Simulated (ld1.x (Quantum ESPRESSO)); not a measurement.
## LDA (PZ) ultrasoft dataset for B (Z = 5), scalar-relativistic all-electron reference.

The input file (ld1.x (Quantum ESPRESSO) 7.5):

```
&input
   title='B', zed=5., rel=1, dft='PZ', iswitch=3,
   config='[He] 2s2 2p0 3d-2',
   nld=3, rlderiv=2.55, eminld=-3.0, emaxld=5.0, deld=0.02
 /
 &inputp
   pseudotype=3, tm=.true., lloc=-1, rcloc=0.65,
   nlcc=.false.,
   which_augfun='PSQ', rmatch_augfun=0.45,
   file_pseudopw='B.UPF', file_wfcaegen='ae.wfc', file_wfcncgen='nc.wfc', file_beta='beta', file_chi='chi', file_wfcusgen='us.wfc'
 /
6
2S  1  0   2.00   0.00  0.50  0.50  0.0
2S  1  0   0.00   0.75  0.50  0.50  0.0
2P  2  1   0.00   0.00  1.70  2.35  0.0
2P  2  1   0.00   1.65  1.70  2.35  0.0
3D  3  2  -2.00  -0.15  1.45  1.95  0.0
3D  3  2  -2.00   0.85  1.45  1.95  0.0
 &test
   configts(1)='2s2 2p0'
 /
```

Command:

```bash
ld1.x < B.in > B.out
```

Output (shortened: banner, matrices, multipoles, cross overlaps and the repeated all-electron block are left out):

```
[... start of the log left out ...]

      Generating local potential from pseudized AE potential:
      Matching radius rcloc =   0.6500

      Local pseudo, rcloc= 0.648 Estimated cut-off energy=    54.83 Ry

      Wfc   2S  rcut= 0.504  Using Troullier-Martins method

      Wfc   2S  rcut= 0.504  Using Troullier-Martins method
      Wfc-us  2P rcutus= 2.376  Estimated cut-off energy=    14.08 Ry
      Wfc-us  2P rcutus= 2.376  Estimated cut-off energy=    12.45 Ry
      Wfc-us  3D rcutus= 1.946  Estimated cut-off energy=    27.45 Ry
      Wfc-us  3D rcutus= 1.946  Estimated cut-off energy=    28.61 Ry

     Q pseudized with Bessel functions
     Expected ecutrho=    1709.5669 due to l1=  2   l2=  2

       Warning: n=1, l=0 expected 0 nodes, found 2
       Setting wfc to zero for this iteration
       (This warning will only be printed once per wavefunction)

       Zero norm: self consistency problem; state:  1 (l=  0, j=0.0)

     ------------------- End of pseudopotential generation -------------------

     Computing logarithmic derivative in   2.54551
       Zero norm: self consistency problem; state:  1 (l=  0, j=0.0)
       Zero norm: self consistency problem; state:  1 (l=  0, j=0.0)
       Zero norm: self consistency problem; state:  1 (l=  0, j=0.0)

 %%%%%%%%%%%%%%%%%%%%%%%%%%%%%%%%%%%%%%%%%%%%%%%%%%%%%%%%%%%%%%%%%%%%%%%%%%%%%%
     Error in routine run_pseudo (1):
     Errors in PS-KS equation
 %%%%%%%%%%%%%%%%%%%%%%%%%%%%%%%%%%%%%%%%%%%%%%%%%%%%%%%%%%%%%%%%%%%%%%%%%%%%%%

     stopping ...
```

The run stopped because the pseudo-atom solver did not find the valence states with the expected number of nodes, which is the usual sign of a ghost state.

The run took about 0.51 s on one core of a shared server CPU.
